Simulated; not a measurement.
`CC(Cl)[SiH2]N` + `O=CO` → `N[SiH2]OC=O` + `CCCl`  (ligand exchange at the Si–C bond)

Gas-phase electronic energies from the program, PBE0-D4/def2-TZVP geometries. CBS: MP2 limit from def2 TZ/QZ plus the TZ coupled-cluster correction, frozen cores. This one scheme is used for every species. DFT in def2-TZVPP. B3LYP here is the variant with VWN-RPA as its local correlation; programs differ in this. Each species was taken in one conformer, which may not be the lowest.

Question: Is it downhill or uphill in electronic energy at CCSD(T)/CBS, and by how much? (An estimate is asked.)

Answer: Computed: Downhill: ΔE = -25.0 kcal/mol.

Question: What do these levels give: PBE0-D4, B3LYP-D4, ωB97M-V, PBE0, CCSD(T)/def2-TZVPP, SCS-MP2/def2-QZVPP? (An estimate is asked.)

Answer: the program gave: PBE0-D4 -22.9, B3LYP-D4 -24.8, ωB97M-V -24.6, PBE0 -24.0, CCSD(T)/def2-TZVPP -25.1, SCS-MP2/def2-QZVPP -26.3 kcal/mol.

Largest T1 diagnostic among the species: 0.016.

From PBE to PBE0 (25 % exact exchange), in def2-TZVPP and without D4, ΔE moves by −1.1 kcal/mol. The D4 term adds +1.9 kcal/mol with B3LYP and +1.1 kcal/mol with PBE0; it sums over pairs of atoms, weighted by their polarisabilities, and B3LYP, whose exchange is more repulsive, gets the larger term.

Wall-clock times of runs on species here (5 to 13 atoms): PBE0-D4/def2-TZVPP single point (4 runs), 1.4 to 3.3 s each on 2 to 4 threads; CCSD(T)/def2-QZVPP single point, 8 min on 2 threads. They ran on various AMD EPYC, Arm Neoverse and Intel Xeon processors. The hosts were shared with other jobs. The program was a development build.
